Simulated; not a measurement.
Reaction (hydrogenolysis of a C–S bond): `FBSCF` + H₂ → fluoromethane + `FBS`

Program: an electronic-structure code. Geometries: PBE0-D4/def2-TZVP. ΔE: electronic, gas phase. CCSD(T)/CBS adds triple-zeta CCSD(T) − MP2 to the extrapolated MP2 energy (def2 sets, frozen cores). This one scheme is used for every species. DFT in def2-TZVPP. One conformer a species, not always the lowest.

| level | ΔE (kJ/mol) | difference from CCSD(T)/CBS |
| --- | --- | --- |
| revPBE-D4 | -49.7 | 14.5 |
| PBE0-D4 | -62.3 | 1.9 |
| CAM-B3LYP-D4 | -67.1 | -2.9 |
| r2SCANh | -61.9 | 2.3 |
| r2SCAN0 | -65.4 | -1.2 |
| BHLYP | -78.0 | -13.8 |
| HF/def2-SVP | -99.9 | -35.7 |
| CCSD/def2-TZVPP | -73.4 | -9.2 |
| HF/CBS(def2) | -90.9 | -26.7 |
| MP2/CBS(def2) | -59.8 | 4.4 |
| CCSD(T)/CBS | -64.2 | 0 |

Largest T1 diagnostic among the species: 0.014.

At CCSD(T), def2-SVP lies −12.6 kJ/mol from the extrapolated value and def2-TZVPP −3.0 kJ/mol. The D4 term adds +8.7 kJ/mol with B3LYP and +4.7 kJ/mol with PBE0; it sums over pairs of atoms, weighted by their polarisabilities, and B3LYP, whose exchange is more repulsive, gets the larger term. Leaving LDA and LC-ωPBE aside and taking each functional with its dispersion term where it has one, the values, not all of them listed here, spread over 21.5 kJ/mol, from BHLYP-D4 to revPBE-D4. LDA lies +8.0 kJ/mol from PBE without D4.

B3LYP here is the variant with VWN-RPA as its local correlation; programs differ in this.

CCSD(T)/CBS has its own doubt, a few kJ/mol and more with outer-core shells, so smaller differences from it don't rank the levels.

Wall times of runs on species here (2 to 8 atoms): CCSD(T)/def2-SVP single point (4 runs), 0.1 to 4.9 s each; BHLYP-D4/def2-TZVPP single point (4 runs), 0.1 to 3.6 s each; CCSD(T)/def2-TZVPP single point (4 runs), 0.1 s to 2.3 min each; PBE0-D4/def2-TZVP vibrational analysis (4 runs), 0.15 s to 2.3 min each. They ran on 2 threads of Arm Neoverse V1 (where recorded). Some hosts were shared with other jobs. The program was a development build.
